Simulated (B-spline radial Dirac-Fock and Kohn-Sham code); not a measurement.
**Hs²⁺: eigenvalues, ΔSCF and the reference**

System: hassium as Hs²⁺, 1s2 2s2 2p6 3s2 3p6 3d10 4s2 4p6 4d10 4f14 5s2 5p6 5d10 5f14 6s2 6p6 6d5 7s1 (predicted ground configuration).

The density-functional columns are spherical, spin-unpolarised Dirac-Kohn-Sham results without Breit or QED terms: −ε is minus the orbital energy of the initial state and ΔSCF the difference of two total energies. The reference in the last column comes from Dirac-Fock (average of configuration) total-energy differences with a finite nucleus, the Breit interaction including its frequency dependence, and self-energy and vacuum-polarisation corrections. All numbers are from a B-spline atomic structure program, in eV; a selection of levels is shown. For the 1s level of heavy atoms much of the gap between ΔSCF and the reference is the Breit and QED part, -1318.5 eV here; for other levels the error of the functional can be larger.

```
level    PBE −ε  PBE ΔSCF    LDA −ε  LDA ΔSCF  Dirac-Fock
   1s  173492.4  174530.1  173370.0  174402.6    173057.6
   2s   34641.5   34844.7   34618.8   34822.3     34791.6
2p1/2   33692.7   33969.5   33680.0   33956.8     33733.9
2p3/2   24860.8   25045.9   24857.6   25043.0     25016.4
   3s    9192.4    9252.7    9186.3    9246.8      9322.7
3p1/2    8733.7    8800.6    8730.6    8797.7      8831.2
3p3/2    6616.5    6668.7    6615.9    6668.2      6726.7
3d3/2    5896.7    5960.8    5896.9    5961.1      5980.6
3d5/2    5518.4    5578.3    5518.7    5578.6      5608.0
   4s    2577.9    2603.5    2575.4    2601.0      2659.6
4p1/2    2356.5    2382.5    2355.3    2381.4      2425.2
4p3/2    1762.4    1784.4    1761.7    1783.8      1830.3
4d3/2    1416.3    1439.0    1416.3    1439.1      1468.3
4d5/2    1316.7    1338.5    1316.7    1338.6      1368.4
4f5/2     861.5     885.3     862.0     885.8       891.2
4f7/2     832.7     856.0     833.2     856.5       863.1
   5s     652.6     665.6     652.9     665.9       689.3
5p1/2     556.0     568.8     556.6     569.4       586.4
5p3/2     391.4     402.9     391.2     402.6       424.3
5d3/2     250.5     261.4     250.5     261.4       273.1
5d5/2     226.7     237.3     226.6     237.2       249.2
5f5/2     64.19     73.57     64.38     73.77       71.94
5f7/2     59.70     68.93     59.88     69.12       67.54
6p1/2     90.55     98.16     91.05     98.68       99.68
6p3/2     59.91     66.64     60.23     66.97       67.88
   6d     23.03     28.44     23.36     28.78       26.97
   7s     23.78     28.03     24.12     28.41       26.29
```

Question: Order the estimates of the K (1s) level by their distance from the Dirac-Fock value, nearest first.
A. LDA ΔSCF
B. PBE ΔSCF
C. PBE −ε
D. LDA −ε

Answer: D (312.4 eV), C (434.8 eV), A (1345.0 eV), B (1472.5 eV).

An eigenvalue near the reference for a deep level is a cancellation of errors: it lacks relaxation, carries self-interaction and omits Breit and QED terms.

Values without a named source are computed, but for edge energies of neutral atoms, which are taken from tables.

One of the runs behind this took 17 s of wall time on one thread of Intel Xeon Platinum 8488C (Sapphire Rapids). The host was shared with other jobs, which can slow a run.
